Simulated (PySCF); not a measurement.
The multiplicity was assumed; other spin states weren't computed. def2 core potentials replace the inner electrons of Y.

B3LYP has the VWN-RPA correlation part, as in Gaussian. Excitations are Tamm–Dancoff values on a coarser integration grid. The basis has no diffuse functions, so Rydberg states are missing or too high.

Cartesian coordinates (Å):
```xyz
10

Y      1.2756     1.2710     1.2663
Y      1.2663    -1.2729    -1.2738
Y     -1.2738     1.2710    -1.2682
Y     -1.2682    -1.2691     1.2757
O      2.2824    -0.0017    -0.0067
O      0.0017     2.2824    -0.0017
O      0.0067     0.0017     2.2824
O     -2.2824     0.0017     0.0067
O     -0.0017    -2.2824     0.0017
O     -0.0067    -0.0017    -2.2824
```
Charge 0, spin multiplicity 1.

Question: Estimate the HOMO–LUMO gap, total energy, S1 excitation (TDA), HOMO, dipole moment and LUMO that B3LYP-D3(BJ)/def2-SVP (PySCF) returns for this input.

Answer: 
HOMO–LUMO gap: 4.28 eV
total energy: -605.0612 Ha
S1 excitation (TDA): 3.49 eV
HOMO: -5.74 eV
dipole moment: 0.000 e·Å
LUMO: -1.46 eV
